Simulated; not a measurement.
The numbers below are computed, except where a source is named.
Rn2+, configuration [Xe] 4f14 5d8 6s2 6p6 (not the ground configuration).

Level of theory: Dirac Kohn-Sham, BLYP, spin-unpolarised, spherical densities, point nucleus; open shells are shared between the two j in proportion to 2j + 1 (a radial shooting solver on a logarithmic mesh with Libxc functionals).

Energy parts (eV):
| part | energy |
|---|---|
| total | -642680.88 |
| kinetic | 763029.17 |
| electron-nucleus | -1636140.39 |
| Hartree | 241972.17 |
| exchange-correlation | -11541.83 |

Orbitals (lengths in bohr, moments of r in powers of bohr; <r^-3> diverges for s and p1/2; r(max) is where P^2 peaks; r(90%) holds 90 % of the orbital's charge):
orbital  occ.  eigenvalue (eV)  r(90%)    r(max)  <r^-3>
1s1/2       2        -98498.86  0.0277  0.009112       -
2s1/2       2        -17947.15  0.0984   0.05362       -
2p1/2       2        -17264.71  0.0857   0.03889       -
2p3/2       4        -14512.31  0.0982   0.04708   27710
3s1/2       2        -4426.537   0.240    0.1510       -
3p1/2       2        -4117.991   0.231    0.1403       -
3p3/2       4        -3495.393   0.255    0.1568    6675
3d3/2       4        -2996.402   0.229    0.1212    1179
3d5/2       6        -2866.100   0.236    0.1257   940.8
4s1/2       2        -1080.822   0.511    0.3378       -
4p1/2       2        -945.0171   0.517    0.3346       -
4p3/2       4        -788.4254   0.566    0.3674    1690
4d3/2       4        -569.2046   0.583    0.3568   274.9
4d5/2       6        -540.0381   0.599    0.3665   214.0
4f5/2       6        -253.7921   0.634    0.3184   49.76
4f7/2       8        -246.7343   0.642    0.3228   46.93
5s1/2       2        -233.3889    1.08    0.7188       -
5p1/2       2        -183.8367    1.15    0.7463       -
5p3/2       4        -150.2867    1.26    0.8185   360.6
5d3/2     3.2         -78.4886    1.51    0.9090   45.60
5d5/2     4.8         -73.7342    1.55    0.9343   35.04
6s1/2       2         -44.7640    2.47     1.581       -
6p1/2       2         -31.4711    2.84     1.754       -
6p3/2       4         -26.2954    3.17     1.950   54.20

The highest occupied level is 6p3/2 at -26.295 eV. Summed over all electrons, <r^2> = 59.76 bohr^2, which gives a Langevin (diamagnetic) susceptibility term of -47.3 x 10^-6 cm^3/mol.

The calculation behind this needed 0.21 s of wall time on one thread (processor not recorded).
